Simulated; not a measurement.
Results of a calculation; reference values are marked as such.
Neutral meitnerium, 109 electrons, occupied as [Rn] 5f14 6d6 7s2 7p1 (a chosen configuration; the ground configuration is not known).

Level of theory: Dirac Kohn-Sham, PBE, spin-unpolarised, spherical densities, point nucleus; open shells are shared between the two j in proportion to 2j + 1 (a radial shooting solver on a logarithmic mesh with Libxc functionals).

Energy parts (hartree):
| part | energy |
|---|---|
| total | -44067.5480 |
| kinetic | 62243.6948 |
| electron-nucleus | -121470.7339 |
| Hartree | 15826.5433 |
| exchange-correlation | -667.0522 |

Orbitals (lengths in bohr, moments of r in powers of bohr; r(90%) holds 90 % of the orbital's charge):
orbital      occ.  eigenvalue (hartree)  r(90%)       <r^4>
1s1/2           2             -6575.920  0.0195   7.271e-08
2s1/2           2             -1318.544  0.0681   8.913e-06
2p1/2           2             -1275.972  0.0578   4.789e-06
2p3/2           4             -932.8279  0.0751  0.00001329
3s1/2           2             -350.1924   0.166   0.0003210
3p1/2           2             -331.3229   0.159   0.0002637
3p3/2           4             -248.8312   0.190   0.0005506
3d3/2           4             -221.9819   0.169   0.0003333
3d5/2           6             -207.4816   0.177   0.0004028
4s1/2           2             -98.32719   0.344    0.006083
4p1/2           2             -89.52423   0.343    0.005960
4p3/2           4             -66.28777   0.402     0.01126
4d3/2           4             -53.34404   0.399     0.01079
4d5/2           6             -49.50465   0.415     0.01260
4f5/2           6             -32.48726   0.399     0.01060
4f7/2           8             -31.37123   0.406     0.01140
5s1/2           2             -24.71908   0.673     0.09080
5p1/2           2             -20.92688   0.693      0.1014
5p3/2           4             -14.43893   0.812      0.1921
5d3/2           4              -9.12941   0.882      0.2640
5d5/2           6              -8.20251   0.920      0.3127
5f5/2           6              -2.04676    1.17      0.8277
5f7/2           8              -1.86628    1.20      0.9235
6s1/2           2              -4.26023    1.41       1.740
6p1/2           2              -2.97784    1.54       2.461
6p3/2           4              -1.73521    1.90       5.698
6d3/2         2.4              -0.37632    2.77       26.62
6d5/2         3.6              -0.28887    3.03       38.38
7s1/2           2              -0.37992    3.77       88.16
7p1/2    0.333333              -0.14873    5.08       293.3
7p3/2    0.666667              -0.06513    7.36        1273

The highest occupied level is 7p3/2 at -1.772 eV. The density falls to 0.001 e/bohr^3 at r = 4.80 bohr. Summed over all electrons, <r^2> = 95.26 bohr^2, which gives a Langevin (diamagnetic) susceptibility term of -75.4 x 10^-6 cm^3/mol.

Cost: the calculation behind this needed 0.31 s of wall time on one thread (processor not recorded).
